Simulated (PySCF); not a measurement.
## Computed properties of C3H5N2, SMILES c1c[nH+]c[nH]1, charge +1

C₃H₅N₂, SMILES c1c[nH+]c[nH]1, charge +1. Coordinates come from a r2SCAN-D4/def2-SVP optimisation. The isomer is the one that the SMILES or the coordinates give; other isomers of the formula were not compared. The values are those of a single conformer. All values are computed for the isolated molecule unless a solvent is named; none is compared with measurement here.

**Structure.** The optimised structure has C2v symmetry. All 24 harmonic modes at r2SCAN-D4/def2-SVP (PySCF) are real, so it is a minimum. With heavy atoms numbered as in [cH:1]1[cH:2][nH+:3][cH:4][nH:5]1, the shortest bond between them is N3–C4 at 1.336 Å and the longest C1–N5 at 1.379 Å.

**Vibrations.** The strongest infrared lines (harmonic, unscaled, degenerate partners summed) lie at 3591 cm⁻¹ (410 km/mol, H 93 %), 734 cm⁻¹ (148 km/mol, H 81 %, C 19 %), 754 cm⁻¹ (111 km/mol, H 84 %, C 16 %). The softest mode is at 635 cm⁻¹ and the zero-point energy is 53.3 kcal/mol.

**Electronic structure.** M06-2X/def2-TZVP (PySCF) places the frontier levels at -13.97 and -4.69 eV, a gap of 9.28 eV and a mean polarisability of 40.5 bohr³. PBE/def2-TZVP (PySCF) at the same geometry gives -11.81 and -6.76 eV, so its gap is 4.23 eV narrower. An orbital gap is neither the optical nor the fundamental gap.

**Excitations.** TDA-PBE0/def2-SVPD (PySCF) has S1 at 6.68 eV (186 nm, f = 0.200, bright); the most intense of the 10 singlets computed lies at 9.58 eV (f = 0.59). T1 (TDA) is at 4.49 eV, 2.19 eV under S1. TDA-PBE/def2-SVPD (PySCF) puts S1 at 6.44 eV. No vertical singlet excitation falls in the visible range (under 3.1 eV).

**NMR.** GIAO shifts at B3LYP/pcSseg-1 (PySCF) (non-relativistic, atoms alike by connectivity averaged): ¹³C from 131.6 to 139.8 ppm against TMS; ¹H from 8.1 to 10.0 ppm against TMS.
